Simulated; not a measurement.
C2H5FSn, 9 atoms. The species carries charge 0 and has multiplicity 1. Correlated methods include outer-core shells of Sn, which these sets cover unevenly. Sn: def2 effective core potential. The bonds changed during the relaxation, so this is another structure than the one it started from. All runs use 4 threads of a server CPU on a shared host. Correlated methods freeze the cores.

(1) How many basis functions does each run have, and how long does it take? direct RPA on PBE orbitals/def2-TZVPP energy; RKS PBE0-D4/def2-QZVPP energy; RKS PBE-QIDH (frozen core)/def2-TZVPP energy; RHF-CCSD(T)/def2-TZVPP energy; RKS ωB97M-V/def2-QZVPP energy; RKS PBE0-D4/def2-TZVP relaxation (13 steps); RHF-CCSD(T)/def2-SVP energy; RHF-MP2/def2-QZVPP energy; RKS PBE0-D4/def2-SVP energy; RKS PBE0-D4/def2-TZVP frequencies; RKS PBE-D4/def2-TZVPP energy and forces; RKS ωB97M-V/def2-SVP energy. (Estimate.)

Results:

(1) Computed: Other jobs shared the machine, so times are rough.

```csv
level,job,functions,wall time,peak host memory (GiB)
RKS PBE0-D4/def2-SVP,energy,93,0.85 s,0.2
RKS PBE-D4/def2-TZVPP,energy and forces,213,2 s,0.24
RKS ωB97M-V/def2-SVP,energy,93,3.6 s,0.28
RHF-CCSD(T)/def2-SVP,energy,93,4.2 s,0.42
direct RPA on PBE orbitals/def2-TZVPP,energy,213,4.3 s,0.51
RKS PBE-QIDH (frozen core)/def2-TZVPP,energy,213,4.4 s,0.54
RKS PBE0-D4/def2-QZVPP,energy,403,5.5 s,1.2
RKS ωB97M-V/def2-QZVPP,energy,403,13 s,1.5
RHF-MP2/def2-QZVPP,energy,403,15 s,2
RKS PBE0-D4/def2-TZVP,relaxation (13 steps),173,33 s,0.41
RKS PBE0-D4/def2-TZVP,frequencies,173,95 s,0.41
RHF-CCSD(T)/def2-TZVPP,energy,213,98 s,3.5
```

Hardware for the timed runs behind this: 4 threads of Arm Neoverse V2. The machines were shared with other jobs. The program was a development build.
